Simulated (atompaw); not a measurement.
# Logarithmic derivatives: La, PAW (atompaw)

* Element: lanthanum
* Generator: atompaw 4.2.0.5
* Type: PAW
* Functional: PBE
* Relativity: scalar-relativistic
* Frozen core: [Kr] 4d10
* Valence charge: 11
* Reference configuration: 4f0 5s2 5p6 5d1 6s2 6p0
* Partial waves: 5s (bound): rc 2.80 bohr; 6s (bound): rc 3.00 bohr; 5p (bound): rc 2.90 bohr; 6p (bound, empty): rc 3.00 bohr; 5d (bound): rc 2.40 bohr; 5d channel at 0.5 Ry: rc 3.00 bohr; 4f (bound, empty): rc 1.35 bohr; 4f channel at 0.15 Ry: rc 1.35 bohr
* Local potential: bessel scheme, radius 2.80 bohr
* Core correction: smooth core density matched at 2.95 bohr
* Augmentation charge: besselshape compensation charge, radius 2.40 bohr; PAW radius 3.00 bohr; waves and projectors: custom polynom2 7 10 vanderbiltortho

The phase is arctan(r·u′/u) with u = r·R(r), unwrapped; energies in Ry, scanned from -5 to 5 Ry. A pole is an energy at which the radial function vanishes at the test radius. The pseudo phase is shifted by a multiple of π to meet the all-electron one at the reference energy, and phase errors are pseudo minus all-electron; the curves can meet again beyond the range given. Levels narrower than the energy grid can be missing from the lists of poles.

```json
{"channel": "s", "radius (bohr)": "3.00", "reference energy (Ry)": "-0.27", "poles, all-electron": "-2.76, 2.94", "poles, pseudo": "-2.76, 1.61", "unbroken range about the reference energy with phases within 0.05 rad": "below 0.2", "phase error 1 Ry above the reference energy (rad)": "-0.159"}
{"channel": "p", "radius (bohr)": "3.00", "reference energy (Ry)": "-0.10", "poles, all-electron": "-1.40, 4.16", "poles, pseudo": "-1.40, 2.26", "unbroken range about the reference energy with phases within 0.05 rad": "below 0.7", "phase error 1 Ry above the reference energy (rad)": "-0.176"}
{"channel": "d", "radius (bohr)": "3.00", "reference energy (Ry)": "-0.23", "poles, all-electron": "0.64", "poles, pseudo": "0.64", "unbroken range about the reference energy with phases within 0.05 rad": "below 2.9", "phase error 1 Ry above the reference energy (rad)": "+0.000"}
{"channel": "f", "radius (bohr)": "3.00", "reference energy (Ry)": "-0.32", "poles, all-electron": "-0.25, 3.25", "poles, pseudo": "-0.25, 3.56", "unbroken range about the reference energy with phases within 0.05 rad": "below 1.4", "phase error 1 Ry above the reference energy (rad)": "+0.001"}
```

Phases in the d channel:

| E (Ry) | all-electron | pseudo |
| --- | --- | --- |
| -5.00 | 1.416 | 1.416 |
| -4.76 | 1.412 | 1.411 |
| -4.52 | 1.407 | 1.407 |
| -4.28 | 1.402 | 1.402 |
| -4.04 | 1.397 | 1.396 |
| -3.80 | 1.390 | 1.390 |
| -3.56 | 1.383 | 1.383 |
| -3.32 | 1.376 | 1.375 |
| -3.08 | 1.367 | 1.366 |
| -2.84 | 1.357 | 1.356 |
| -2.60 | 1.344 | 1.344 |
| -2.36 | 1.330 | 1.330 |
| -2.12 | 1.312 | 1.312 |
| -1.88 | 1.290 | 1.290 |
| -1.64 | 1.260 | 1.260 |
| -1.40 | 1.219 | 1.219 |
| -1.16 | 1.158 | 1.157 |
| -0.92 | 1.052 | 1.052 |
| -0.68 | 0.835 | 0.835 |
| -0.44 | 0.250 | 0.250 |
| -0.20 | -0.763 | -0.763 |
| 0.04 | -1.245 | -1.245 |
| 0.28 | -1.435 | -1.435 |
| 0.52 | -1.535 | -1.535 |
| 0.76 | -1.601 | -1.601 |
| 1.00 | -1.652 | -1.652 |
| 1.24 | -1.696 | -1.696 |
| 1.48 | -1.740 | -1.740 |
| 1.72 | -1.789 | -1.788 |
| 1.96 | -1.847 | -1.847 |
| 2.20 | -1.927 | -1.925 |
| 2.44 | -2.047 | -2.042 |
| 2.68 | -2.256 | -2.240 |
| 2.92 | -2.668 | -2.620 |
| 3.16 | -3.359 | -3.266 |
| 3.40 | -3.925 | -3.848 |
| 3.64 | -4.215 | -4.162 |
| 3.88 | -4.368 | -4.327 |
| 4.12 | -4.459 | -4.426 |
| 4.36 | -4.521 | -4.491 |
| 4.60 | -4.565 | -4.537 |
| 4.84 | -4.598 | -4.571 |

Timing: the atompaw run behind this took 17 s of wall time on one thread (processor not recorded).
